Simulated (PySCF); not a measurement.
Stretching SnAt

Set-up: Sn def2-SVPD with ECP28, At def2-SVPD with ECP60; scalar-relativistic core potentials (PySCF 2.14). Energies in eV from Sn + At in their ground configurations at the same level. State: ²Π (doublet), unpaired electrons π ↑.

```json
{"R (Å)": "2.436", "B97-3": "-1.666", "UHF-MP2": "-1.428"}
{"R (Å)": "2.550", "B97-3": "-2.262", "UHF-MP2": "-2.040"}
{"R (Å)": "2.663", "B97-3": "-2.588", "UHF-MP2": "-2.373"}
{"R (Å)": "2.748", "B97-3": "-2.706", "UHF-MP2": "-2.495"}
{"R (Å)": "2.833", "B97-3": "-2.748", "UHF-MP2": "-2.536"}
{"R (Å)": "2.918", "B97-3": "-2.731", "UHF-MP2": "-2.518"}
{"R (Å)": "3.031", "B97-3": "-2.645", "UHF-MP2": "-2.428"}
{"R (Å)": "3.173", "B97-3": "-2.471", "UHF-MP2": "-2.246"}
{"R (Å)": "3.343", "B97-3": "-2.211", "UHF-MP2": "-1.969"}
{"R (Å)": "3.570", "B97-3": "-1.837", "UHF-MP2": "-1.490"}
```

Q: Put a parabola through the three lowest points of the B97-3 curve and estimate Re, k and ωe (reduced mass 76.32 u; 1 eV/Å² = 0.16022 mdyn/Å; ωe = 1302.8·√(k/μ) cm⁻¹).

A: Through R = 2.748, 2.833, 2.918 Å the second-order coefficient is 4.08 eV/Å², so Re ≈ 2.851 Å, k ≈ 1.31 mdyn/Å and ωe ≈ 171 cm⁻¹. A polynomial fit of higher order to the unrounded B97-3 energies gives Re = 2.847 Å, k = 1.21 mdyn/Å, ωe = 164 cm⁻¹; anharmonicity and rounding make the difference.

The higher-order fit for each curve: B97-3: Re = 2.847 Å, ωe = 164 cm⁻¹, De = 2.75 eV; UHF-MP2: Re = 2.846 Å, ωe = 167 cm⁻¹, De = 2.54 eV.

Correlated steps freeze 8 core orbitals. Correlated levels converge slowly with the basis: in double zeta they bind strong bonds too weakly, by up to about 1 eV, and carry superposition errors of some tenths. Spin–orbit coupling is left out, which matters for elements this heavy, above all for dissociation energies. The state is the lowest determinant that a PBE0 search found; another state may lie lower at other levels.
